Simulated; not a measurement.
Input (RI-MP2/def2-TZVPPD): A basis named .json is the Basis Set Exchange file of that set.

Input:
```yaml
crystal:
  periodic: [false, false, false]
  atoms:
    - {symbol: Sr, position_ang: [-0.00000000, -0.00000000, -0.80322820]}
    - {symbol: Cl, position_ang: [0.00000000, 0.00000000, 1.79545126]}
basis:
  gaussian:
    orbitals: def2-TZVPPD.json
    fitting: {mean_field: def2-universal-jkfit, correlation: def2-TZVPPD-RIFIT.json}
total_charge: -1
magnetization: {spin_polarized: false}
correlation: {method: mp2, electrons: outside_noble_gas}
```

Output:

```
WARN dft: RAYON_NUM_THREADS=1 ignored (pool sized by the plan → 1); use --threads N
Functional definition: HF
integrals: 0.02 GiB planned
239 factors; integrals over basis functions are off by at most 1.4e0 eV
248 factors; integrals over basis functions are off by at most 7.9e-1 eV
mean field: 0.12 GiB planned
mean field evaluation 1: about -13332.3097 eV, gradient 1.1e1 eV
mean field evaluation 2: about -13332.6677 eV, gradient 5.5e0 eV
mean field evaluation 4: about -13332.7390 eV, gradient 1.9e-1 eV
mean field evaluation 8: about -13328.1210 eV, gradient 4.8e0 eV
mean field evaluation 16: about -13331.5864 eV, gradient 7.8e0 eV
mean field -13332.73963213 eV, -489.9691442254 hartree, gradient 1.1e-6 eV, S^2 0.000000; 1 other end points of the search recorded, 0 dependent functions left out; unrestricted orbitals would lower it
9 core orbitals not correlated
reference -13332.73963213 eV, -489.9691442254 hartree; 5, 5 occupied and 77, 77 virtual orbitals, 248 factors
second order -6.10307722 eV of doubles, -0.00000000 eV of singles
Total energy: -13338.84270935 eV, -490.1934281763 hartree
```
